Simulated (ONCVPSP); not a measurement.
# Which change was made? (I, ONCV)

I, optimised norm-conserving Vanderbilt (ONCV), made with ONCVPSP 4.0.1 (PBEsol, fully relativistic). Core [Kr] 4d10, reference 5s1 5p6. Waves: 5s: rc 1.45 bohr, ncon 5, nbas 8, qcut 3.7 1/bohr, 2 projectors, debl 3.9 Ha; 5p: rc 1.45 bohr, ncon 3, nbas 7, qcut 5.1 1/bohr, local. Local part: the p channel. Core correction: polynomial model core, fcfact 0.6.

Open shells are filled in proportion to 2j + 1.

Cutoffs, loose and tight: the cutoffs (Ha) at which the residual kinetic energy of the hardest occupied pseudo-wave falls to 1 and 0.1 mHa per electron. They do not see the model core or the augmentation charge, which bear on the density cutoff. Test errors are all-electron minus pseudo excitation energies from the reference, over the configurations 5s2 5p5; 5s2 5p4; 5s2 5p3; 5s2 5p1; variants that change the core or the reference have their own tests. The largest error is taken over the tests solved by every variant that gives reliable tests at all, those not shown here included: 5s2 5p1; 5s2 5p3; 5s2 5p4.

The base gives: outcome: generated, misses its reference levels by 0.73 eV; bound ghosts: none; GHOST(+) flags above zero: s; largest test error (meV): +128.

(1) After one change the result is: outcome: generated, misses its reference levels by 0.84 eV; bound ghosts: s; GHOST(+) flags above zero: s; largest test error (meV): +1124. Which change was it?
A. p: rc 1.74
B. p: rc 1.42
C. p: rc 1.16

Answers

(1) B. The others give: p: rc 1.16 → outcome: failed: ERROR pspot: first pseudo wave function has node, program will stop | p: rc 1.74 → outcome: failed: test_data: rc < rc(lloc) for l = 0. Not allowed..
